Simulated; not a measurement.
Reactions of `CC[NH][GaH2]`.

Computed with an electronic-structure code on PBE0-D4/def2-TZVP structures; ΔE is electronic, products minus reactants. CCSD(T)/CBS is the MP2 limit (def2-TZVPP, def2-QZVPP) plus CCSD(T) − MP2 in def2-TZVPP, frozen cores. This one scheme is used for every species. Functionals use def2-TZVPP. B3LYP here is the variant with VWN-RPA as its local correlation; programs differ in this. Elements past krypton have def2 core potentials. For Ga, Ge, In outer-core shells are correlated without core-valence functions, which leaves a few kJ/mol of doubt a bond. Scalar relativity is left out up to krypton. Each species was taken in one conformer, which may not be the lowest. Close contacts that the SMILES don't draw, and that count in the energies: H···Ga 2.00 Å in `CB/N=[CH]\[GaH2]`.

```tsv
reaction	HF/CBS(def2) (kJ/mol)	B3LYP-D4 (kJ/mol)	PBE0-D4 (kJ/mol)	r2SCAN-D4 (kJ/mol)	CCSD(T)/CBS(def2) (kJ/mol)
`CC[NH][GaH2]` + `C[SiH2]S[SiH3]` → `C[SiH2]S[SiH2][GaH2]` + `CCN`	59	36	25	36	40
`CC[NH][GaH2]` + `FCCl` → `CC(F)Cl` + `C[NH][GaH2]`	-14	-14	-15	-18	-15
`CC[NH][GaH2]` + `S[CH2][GeH3]` → `[GaH2][GeH3]` + `CCNCS`	57	59	52	61	71
`CC[NH][GaH2]` + `[CH3][In]([NH2])[OH]` → `C[O][In]([CH3])[NH2]` + `C[NH][GaH2]`	60	63	68	66	71
`CC[NH][GaH2]` + `CCC` → `C[CH](C)[GaH2]` + `CCN`	95	90	85	91	88
`CC[NH][GaH2]` + `[OH][Ga]([F])[Cl]` → `CC[O][Ga]([F])[Cl]` + `[NH2][GaH2]`	6	10	14	11	14
`CC[NH][GaH2]` + `[SiH3]N[SiH3]` → `[SiH3][N]([SiH3])[GaH2]` + `CCN`	-3	-5	-7	-5	-8
`CC[NH][GaH2]` + `O[SiH](S)Cl` → `S[SiH](Cl)[O][GaH2]` + `CCN`	-53	-38	-34	-34	-32
`CC[NH][GaH2]` + `OBO` → `CCOBO` + `[NH2][GaH2]`	-2	8	11	8	11
`CC[NH][GaH2]` + `C=NBC` → `CB/N=[CH]\[GaH2]` + `CCN`	106	127	117	122	117
```

Largest T1 diagnostic: 0.015, for `C[NH][GaH2]`.

Wall-clock times of runs on species here (5 to 14 atoms): PBE0-D4/def2-TZVPP single point (25 runs), 0.45 to 7 s each on 2 to 4 threads, plus one NVIDIA H100 GPU for 3 of the runs; PBE0-D4/def2-TZVP vibrational analysis (22 runs), 9.5 s to 5.7 min each on 2 to 4 threads, plus one NVIDIA H100 GPU for 3 of the runs. They ran on various AMD EPYC, Arm Neoverse and Intel Xeon processors (where recorded). Some hosts and some GPUs were shared, so the times are rough. The program was a development build.
